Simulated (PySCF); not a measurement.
NICS in rings of unrelated molecules.

Definitions: NICS(0) = −σiso at the ring centroid; NICS(1) = −σiso and NICS(1)zz = −σzz at ±1 Å along the ring normal z. Level: GIAO PBE0/pcSseg-1 (PySCF, non-relativistic, gas phase) on the GFN2-xTB geometries, one conformer each. Atom numbers follow the mapped SMILES.

Question: Order these rings by mean NICS(1)zz, lowest (most negative) first (ppm).
A. ring C3–C4–C5–C6–S7 in `[CH2:1]=[CH:2][c:3]1[cH:4][cH:5][cH:6][s:7]1`
B. ring C1–C2–C3–C9–C7–C8 in `[CH2:1]1[CH2:2][C@H:3]2[CH2:4][CH2:5][CH2:6][C@@H:7]([CH2:8]1)[CH2:9]2`
C. ring C2–C3–N4–C5–C9 in `[OH:1][c:2]1[cH:3][nH:4][c:5]2[cH:6][cH:7][s:8][c:9]12`
D. ring C5–C6–C7–C8–C10–C11 in `[CH3:1][P:2]([CH3:3])(=[O:4])[c:5]1[cH:6][cH:7][c:8]([F:9])[cH:10][cH:11]1`
E. ring C2–C3–Si4–C6–C7 in `[CH3:1][C:2]1=[CH:3][Si@H:4]([F:5])[CH2:6][CH2:7]1`
F. ring N5–N6–C7–P8–C9 in `[CH3:1][CH2:2][C@H:3]([CH3:4])[n:5]1[n:6][cH:7][p:8][c:9]1[F:10]`
G. ring P2–C4–C5 in `[CH3:1][P:2]1(=[O:3])[CH2:4][CH2:5]1`

Answer: D (-27.7), C (-26.7), F (-25.6), A (-23.1), G (-11.1), E (-2.9), B (1.8).

```
                  SMILES                                                       ring  NICS(0)  NICS(1)  NICS(1)zz  HOMA  rms pucker (Å)  ring atoms with four or more neighbours
    CP(C)(=O)c1ccc(F)cc1           6-membered carbocycle; formal bonds all aromatic    -10.1    -11.5      -27.7  1.00            0.00                                        0
        Oc1c[nH]c2ccsc12          5-membered ring with N; formal bonds all aromatic    -15.0    -10.6      -26.7  0.92            0.00                                        0
      CC[C@H](C)n1ncpc1F  5-membered ring with 2 N and P; formal bonds all aromatic    -12.5    -11.1      -25.6  0.87            0.00                                        0
              C=Cc1cccs1          5-membered ring with S; formal bonds all aromatic    -11.0    -10.2      -23.1  0.81            0.00                                        0
              CP1(=O)CC1            3-membered ring with P; formal bonds all single    -22.3     -6.0      -11.1     –            0.00                                        3
       CC1=C[Si@H](F)CC1   5-membered ring with Si; formal bonds 1 double, 4 single     -2.4     -3.7       -2.9     –            0.09                                        3
C1C[C@H]2CCC[C@@H](C1)C2             6-membered carbocycle; formal bonds all single     -2.8     -2.8        1.8     –            0.25                                        6
```

NICS(0) gives another order. The isotropic NICS(1) gives another order. Over the 4 rings with a HOMA value its correlation coefficient with NICS(1)zz is -0.96. HOMA uses Krygowski's 1993 parameters; it is left out where a ring has a four-coordinate atom, a triple bond, no multiple bond or a kind of bond without parameters. NICS(1) and NICS(1)zz are means over the two faces.

Timing: 7 timed runs behind this (PBE0/pcSseg-1 NMR shielding; inputs of 12 to 25 atoms) took 17 to 90 s of wall time each (median 31 s), on one thread of various AMD EPYC and Arm Neoverse processors (where recorded). Some hosts were shared with other jobs, which can slow a run.
